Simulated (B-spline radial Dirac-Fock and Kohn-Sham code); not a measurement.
Internal conversion coefficients of Cm at 14.2 keV

Z = 96 (curium), transition energy 14.2 keV. Level of theory: a Dirac-Hartree-Slater potential of the neutral atom with a Latter tail (no hole, which puts coefficients of high multipoles low close above an edge), finite nucleus with surface currents; a radial atomic solver. The K shell is not open to conversion at this energy. Subshells that would emit electrons below 1 keV are left out.

```
subshell  electron energy (keV)        E4     M1      M2        M3        M5
      M1                   7.86    794000    362  115000  1.04e+07  1.25e+10
      M2                   8.26  3.98e+08   49.9    4760    209000  1.52e+08
      M3                   9.36  3.37e+08   2.22   76800  1.07e+08  2.06e+12
      M4                   9.98  1.78e+09  0.390    1520  1.01e+06  1.36e+10
      M5                  10.19  2.17e+09  0.193    58.1  3.15e+06  4.13e+12
   total                         6.79e+09    568  274000  1.69e+08  9.43e+12
```

**Question.** For a pure M5 transition, what fraction of decays emits a photon?

**Answer.** 1/(1 + α) = 1.06e-13 with the total α = 9.43e+12; the total includes the outer subshells that are not listed.

Values without a named source are computed, but for edge energies of neutral atoms, which are taken from tables.
